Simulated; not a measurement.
`C[CH]([SiH3])[AlH][NH2]` + HBr → `[NH2][AlH][Br]` + `CC[SiH3]`  (ligand exchange at the Al–C bond)

Isolated molecules relaxed with PBE0-D4/def2-TZVP; ΔE leaves out vibrations. CBS: MP2 limit from def2 TZ/QZ plus the TZ coupled-cluster correction, frozen cores. Functionals use def2-TZVPP. For Br outer-core shells are correlated without core-valence functions, which leaves a few kJ/mol of doubt a bond. Scalar relativity is left out up to krypton. Each species was taken in one conformer, which may not be the lowest.

Task: Is it downhill or uphill in electronic energy at CCSD(T)/CBS, and by how much? (An estimate is asked.)

Result: the program gave: Downhill: ΔE = -40.2 kcal/mol.

Task: What do these levels give: PBE-D4, PBE0-D4, ωB97M-V, B2PLYP, PBE, r2SCAN, PBE0, HF/def2-TZVPP, MP2/def2-TZVPP, HF/def2-QZVPP, SCS-MP2/def2-QZVPP, MP2/CBS(def2)? (Estimate.)

Result: Computed: PBE-D4 -37.9, PBE0-D4 -39.6, ωB97M-V -39.8, B2PLYP -41.5, PBE -39.3, r2SCAN -40.9, PBE0 -40.9, HF/def2-TZVPP -47.1, MP2/def2-TZVPP -40.3, HF/def2-QZVPP -46.9, SCS-MP2/def2-QZVPP -41.1, MP2/CBS(def2) -41.0 kcal/mol.

Largest T1 diagnostic among the species: 0.011.

In def2-TZVPP, CCSD(T) changes the Hartree–Fock value by +7.6 kcal/mol (the triples alone add +1.0 kcal/mol) and MP2 changes it by +6.7 kcal/mol. The D4 term adds +2.2 kcal/mol with B3LYP and +1.3 kcal/mol with PBE0; it sums over pairs of atoms, weighted by their polarisabilities, and B3LYP, whose exchange is more repulsive, gets the larger term. From PBE to PBE0 (25 % exact exchange), in def2-TZVPP and without D4, ΔE moves by −1.6 kcal/mol.

B3LYP here is the variant with VWN-RPA as its local correlation; programs differ in this.

Wall-clock times of runs on species here (2 to 15 atoms): PBE-D4/def2-TZVPP single point (4 runs), 0.55 to 3.5 s each on 2 to 4 threads; B97M-V/def2-TZVPP single point (3 runs), 1.4 to 10 s each on 2 threads; PBE0-D4/def2-TZVP relaxation (4 runs), 2.5 to 49 s each on 2 to 4 threads; PBE0-D4/def2-TZVP vibrational analysis (3 runs), 3.5 s to 1.7 min each on 2 threads. They ran on AMD EPYC 7R13 or Arm Neoverse V2 (where recorded). Some hosts were shared with other jobs. The program was a development build.
